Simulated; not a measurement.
Exchange energies: the exact (Fock) value of the Kohn-Sham orbitals and density-functional approximations, as 100 (|E| - |E exact|)/|E exact|, negative where the magnitude is too small. Species: Ar3+ [Ne] 3s2 3p3; Os58+ [Ar]; Fr [Rn] 7s1. Method: non-relativistic Kohn-Sham, LDA (Slater exchange, Perdew-Wang correlation), spin-polarised, spherical densities, point nucleus; computed with a radial shooting solver on a logarithmic mesh with Libxc functionals. Every spin shell is full or empty, so the densities are truly spherical. Functionals are evaluated on that one density, not self-consistently.

functional           Ar3+     Os58+        Fr
exact (hartree)  -28.9706  -165.880  -394.238
LDA                 -7.77     -6.35     -3.70
B88                 -0.01     +0.22     +0.03
PBEsol              -3.42     -2.75     -1.77
revPBE              -0.14     -0.03     -0.30
RPBE                -0.01     +0.05     -0.27
PW91                -0.12     +0.09     +0.01
OPTX                +0.10     +0.80     +1.94
TPSS                +0.19     +0.14     -0.48
SCAN                +0.27     +0.29     +0.01
r2SCAN              0.00     -0.03     -0.23
TASK                -2.97     -2.64     -1.79
MVS                 -0.24     -0.14     +0.03

Timing: 3 timed runs behind this took 0.16 to 0.44 s of wall time each, on one thread (processor not recorded).
